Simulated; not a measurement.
Program: an electronic-structure code.

The input (input.yaml):

```yaml
crystal:
  periodic: [false, false, false]
  atoms:
    - { symbol: C, position_ang: [-1.451466, 0.694263, 1.013128] }
    - { symbol: B, position_ang: [-0.106289, -0.015814, 0.629885] }
    - { symbol: Cl, position_ang: [0.856628, -0.781539, 1.924986] }
    - { symbol: C, position_ang: [0.413153, -0.134028, -0.847667] }
    - { symbol: "N", position_ang: [1.810309, -0.455795, -1.06169] }
    - { symbol: H, position_ang: [-1.197248, 1.686644, 1.451756] }
    - { symbol: H, position_ang: [-2.109443, 0.886903, 0.141899] }
    - { symbol: H, position_ang: [-2.02073, 0.154482, 1.79632] }
    - { symbol: H, position_ang: [0.133703, 0.805563, -1.382221] }
    - { symbol: H, position_ang: [-0.336458, -0.882994, -1.255665] }
    - { symbol: H, position_ang: [1.967796, -0.850516, -1.995404] }
    - { symbol: H, position_ang: [2.117144, -1.162269, -0.381226] }
magnetization:
  spin_polarized: true
  initial_magnetization: 1
basis:
  gaussian: { orbitals: def2-SVP }
hamiltonian:
  xc: pbe
neb:
  order_check: false
  images: 7
  f_tol: 0.05
  max_iterations: 8
  initial_path: idpp
  max_displacement: 0.02
  optimiser: lbfgs
  final_atoms:
    - { symbol: C, position_ang: [-1.43482901, 0.72094176, 1.01819184] }
    - { symbol: B, position_ang: [-0.04612469, 0.10482468, 0.62791363] }
    - { symbol: Cl, position_ang: [1.12588885, -0.2564072, 1.92716079] }
    - { symbol: C, position_ang: [0.34729156, -0.26494887, -0.84671268] }
    - { symbol: "N", position_ang: [1.74968248, -0.45902201, -1.15645417] }
    - { symbol: H, position_ang: [-1.85014609, 0.30058085, 1.95600722] }
    - { symbol: H, position_ang: [-1.27927318, 1.80693253, 1.21417019] }
    - { symbol: H, position_ang: [-2.19054214, 0.64551719, 0.21056193] }
    - { symbol: H, position_ang: [-0.10922683, 0.49788707, -1.52220158] }
    - { symbol: H, position_ang: [-0.3248298, -1.16712505, -1.00272857] }
    - { symbol: H, position_ang: [1.87498218, -1.02440112, -2.00320171] }
    - { symbol: H, position_ang: [2.21422567, -0.95987984, -0.38860588] }
```

Run as:

```bash
$ dft run input.yaml --threads 2 --pin off --max-ram 3072MiB --backend cpu --events-out ev --progress --plain --runs-dir out
```

Task: Does this input run?

Result: The input was rejected before any iteration.

```
Error: a molecule whose nuclei and cores have a total charge of 48 cannot have a net charge of 0 together with 1 unpaired electrons
```

The PBE/def2-SVP path search behind this (12 atoms in its input) lasted 0.05 s of wall time on 2 threads of Arm Neoverse N1. The host was shared, so the time is rough. The program was a development build.
